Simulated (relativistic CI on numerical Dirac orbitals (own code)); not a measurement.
Radial Dirac CI calculation of In¹⁹⁺.

Command:

```sh
python run_levels.py task.json out
```

Input:

```
atom In  Z=49  charge=19  electrons=30
nucleus A=115  rms_radius_fm=4.6156
hamiltonian dirac-coulomb  breit=on  qed=on  c_scale=1
orbitals kli  potential=per-configuration
slater_scale 0.6
correlation none
mixing on
grid step=0.0125 r_max=7.5
scf mixing=0.4 start=thomas-fermi max_iterations=150 tolerance=2e-08 node_fill=0.05
configurations
  [Ar] 3d10 4s2
  [Ar] 3d10 4s 4p
end
```

Output:

```
SCF 1: [Ar] 3d10 4s2
 iter      energy (Ha)   residual   last orbital (Ha)
    1     -5671.384434   2.95e+00    -18.41369
    2     -5724.530215   9.89e-01    -19.82817
    3     -5733.337738   9.16e-02    -20.59852
    4     -5733.445062   6.05e-02    -20.62467
    5     -5733.451700   4.19e-03    -20.56410
    6     -5733.451796   2.36e-03    -20.55777
    7     -5733.451884   5.01e-05    -20.55981
    8     -5733.451884   7.13e-06    -20.55992
    9     -5733.451884   4.35e-07    -20.55992
   10     -5733.451884   5.07e-09    -20.55991
SCF 2: [Ar] 3d10 4s 4p
 iter      energy (Ha)   residual   last orbital (Ha)
    1     -5669.692691   2.95e+00    -16.53057
    2     -5722.846433   9.94e-01    -17.95758
    3     -5731.658726   9.13e-02    -18.75962
    4     -5731.765028   6.02e-02    -18.80749
    5     -5731.771335   3.95e-03    -18.75607
    6     -5731.771354   2.42e-03    -18.75074
    7     -5731.771478   3.84e-05    -18.75283
    8     -5731.771478   7.42e-06    -18.75292
    9     -5731.771477   3.10e-07    -18.75292
   10     -5731.771477   5.86e-09    -18.75292
orbital energies (Ha): 2p1/2 -161.8555  2p3/2 -154.1053  3s -47.7791  3p1/2 -43.6499  3p3/2 -42.2062  3d3/2 -34.9779  3d5/2 -34.6772  4s -20.5599
configuration averages (Ha): Dirac-Coulomb, Breit, QED
  4s2                          -5733.451884    4.062194    2.755063
  4s 4p                        -5731.771477    4.063960    2.747711
levels: no., configuration, term, J, E (cm-1), weight
   1 4s2                    1S   0                0.0  1.00
   2 4s 4p                  3P*  0           295845.4  1.00
   3 4s 4p                  3P*  1           309827.6  0.90
   4 4s 4p                  3P*  2           376762.2  1.00
   5 4s 4p                  1P*  1           433936.2  0.90
lowest total energy -5726.634627 Ha
end: converged
```

Against the reference input this run has: Slater scale 0.6, start potential thomas-fermi. The reference run ends at -5726.634627 Ha with Breit and QED terms.
